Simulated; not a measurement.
The numbers below are computed, except where a source is named.
Task: Sg+, configuration [Rn] 5f14 6d3 7s2 (the NIST ground configuration). Level of theory: Dirac Kohn-Sham, PBE, spin-unpolarised, spherical densities, finite nucleus; open shells fill j = l - 1/2 first; Fermi nuclear charge, rms radius 5.97 fm (estimated from 0.836 A^(1/3) + 0.57 fm) (a radial shooting solver on a logarithmic mesh with Libxc functionals). Some entries of the table are withheld. Estimate them.

orbital  occ.  eigenvalue (hartree)  <1/r> (bohr^-1)  <r^2> (bohr^2)
1s1/2       2             -6068.208            162.6       0.0001705
2s1/2       2             -1200.954            42.71        0.002446
2p1/2       2                   (1)            42.99        0.001613
2p3/2       4                   (2)            26.91        0.002764
3s1/2       2             -316.6502            15.19         0.01601
3p1/2       2             -300.2810            15.16         0.01410
3p3/2       4             -230.3608            10.88         0.02008
3d3/2       4             -204.7005            10.79         0.01479
3d5/2       6             -191.9539            10.07         0.01633
4s1/2       2             -87.53455            6.495         0.07237
4p1/2       2             -79.70103            6.403         0.07072
4p3/2       4             -60.23291            4.944         0.09543
4d3/2       4                   (3)            4.774         0.09162
4d5/2       6                   (4)            4.522         0.09888
4f5/2       6             -28.50369              (5)         0.08676
4f7/2       8             -27.55148              (6)         0.09002
5s1/2       2             -21.43059            2.978          0.2874
5p1/2       2                   (7)            2.871          0.3018
5p3/2       4                   (8)            2.304          0.4067
5d3/2       4              -7.82754            2.091          0.4751
5d5/2       6              -7.05674            1.987          0.5156
6s1/2       2              -3.60942            1.267           1.312
6p1/2       2              -2.51615              (9)           1.569
6p3/2       4              -1.59410             (10)           2.338
5f5/2       6              -1.45792            1.541          0.8628
5f7/2       8              -1.32202            1.497          0.9143
7s1/2       2              -0.51193           0.4499           8.892
6d3/2       3              -0.45548           0.6136           5.132
6d5/2       0              -0.39832           0.5681           5.951

Result: 
(1) 2p1/2 eigenvalue (hartree): -1166.746
(2) 2p3/2 eigenvalue (hartree): -873.8286
(3) 4d3/2 eigenvalue (hartree): -47.96837
(4) 4d5/2 eigenvalue (hartree): -44.64982
(5) 4f5/2 <1/r> (bohr^-1): 4.298
(6) 4f7/2 <1/r> (bohr^-1): 4.203
(7) 5p1/2 eigenvalue (hartree): -18.05645
(8) 5p3/2 eigenvalue (hartree): -12.75186
(9) 6p1/2 <1/r> (bohr^-1): 1.147
(10) 6p3/2 <1/r> (bohr^-1): 0.9011

The calculation behind this needed 0.2 s on one thread (processor not recorded).
